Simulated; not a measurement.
The numbers below are computed, except where a source is named.
Task: Isoelectronic series with 29 electrons, each ion in its NIST ground configuration. Level of theory: Dirac Kohn-Sham, LDA (Slater exchange, Perdew-Wang correlation), spin-unpolarised, spherical densities, finite nucleus; Fermi nuclear charge, rms radius of each element as measured or else 0.836 A^(1/3) + 0.57 fm (a radial shooting solver on a logarithmic mesh with Libxc functionals). Total energies (hartree) and mean radii <r> (bohr):

| ion | configuration | E (hartree) | 4s1/2 | 3d5/2 | 3d3/2 | 3p3/2 |
|---|---|---|---|---|---|---|
| Gd35+ | [Ar] 3d10 4s1 | -10561.5450 | 0.4822 | 0.2161 | 0.2123 | 0.2411 |
| W45+ | [Ar] 3d10 4s1 | -14755.7184 | 0.3899 | 0.1785 | 0.1743 | 0.2002 |
| Au50+ | [Ar] 3d10 4s1 | -17170.6546 | 0.3546 | 0.1642 | 0.1598 | 0.1843 |
| Po55+ | [Ar] 3d10 4s1 | -19815.7511 | 0.3243 | 0.1520 | 0.1473 | 0.1706 |
| Ac60+ | [Ar] 3d10 4s1 | -22708.6701 | 0.2979 | 0.1414 | 0.1366 | 0.1587 |
| Pu65+ | [Ar] 3d10 4s1 | -25870.4609 | 0.2746 | 0.1322 | 0.1271 | 0.1482 |
| Es70+ | [Ar] 3d10 4s1 | -29330.4596 | 0.2537 | 0.1241 | 0.1188 | 0.1388 |
| Rf75+ | [Ar] 3d10 4s1 | -33120.8694 | 0.2349 | 0.1169 | 0.1113 | 0.1305 |
| Mt80+ | [Ar] 3d10 4s1 | -37287.7613 | 0.2177 | 0.1105 | 0.1047 | 0.1230 |

Estimate the row of Tm40+ ([Ar] 3d10 4s1).

Result: E (hartree) -12556.6743; 4s1/2 0.4317; 3d5/2 0.1955; 3d3/2 0.1915; 3p3/2 0.2188.

Timing: 10 timed runs behind this needed 0.08 to 0.09 s of wall time each (median 0.09 s), on one thread (processor not recorded).
